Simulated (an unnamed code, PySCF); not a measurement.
Energy difference R1 → P1, each structure at its B3LYP-D3(BJ)/def2-TZVP stationary point, reached from a drawn start; harmonic modes at that level show minima.
R1, H2O3S (SMILES O.O=[S+][O-]) (charge 0, multiplicity 1, Z-matrix in Å and degrees):
```
O
H 1 0.9645
H 1 0.9645 2 105.81
S 1 2.7092 2 103.59 3 108.66
O 4 1.4409 1 92.36 2 -114.18
O 4 1.4409 5 117.90 3 -92.69
```
P1, H2O3S (SMILES O=S(O)O) (charge 0, multiplicity 1):
```xyz
6

O      0.85067    -0.19202     1.22722
S      0.81379    -0.05445    -0.22279
O     -0.24983    -1.17541    -0.74644
O     -0.01988     1.31712    -0.51578
H     -0.83342    -1.42220    -0.00757
H     -0.56133     1.52705     0.26536
```

P less R. No zero-point or thermal terms. One arrangement of each flexible species, with no search for the lowest. No counterpoise correction.

Frozen-core correlation throughout. CBS(a, b) extrapolates the correlation energy as X⁻³ and adds the Hartree–Fock energy of set b.

Programs: unnamed code; PySCF for the D3/D4 terms. No computed number here is a measurement.

The comparison value is 6.02 kcal/mol (MP2/CBS(aug-cc-pV(T+d)Z, aug-cc-pV(Q+d)Z) + ΔCCSD(T)/aug-cc-pV(T+d)Z). It is a level with limits of its own, not the exact answer.

Q: Order these levels by how close they come to the comparison value for the reaction energy, closest first: B97M-V/def2-TZVPPD, revPBE/def2-TZVPPD, PBE0/def2-TZVPPD, BLYP-D3(BJ)/def2-TZVPPD, PBE0-D4/def2-TZVPPD. Give each level's value less the comparison value.

A: B97M-V/def2-TZVPPD (-1.16 kcal/mol), revPBE/def2-TZVPPD (2.01 kcal/mol), BLYP-D3(BJ)/def2-TZVPPD (3.29 kcal/mol), PBE0/def2-TZVPPD (-4.12 kcal/mol), PBE0-D4/def2-TZVPPD (-4.28 kcal/mol)
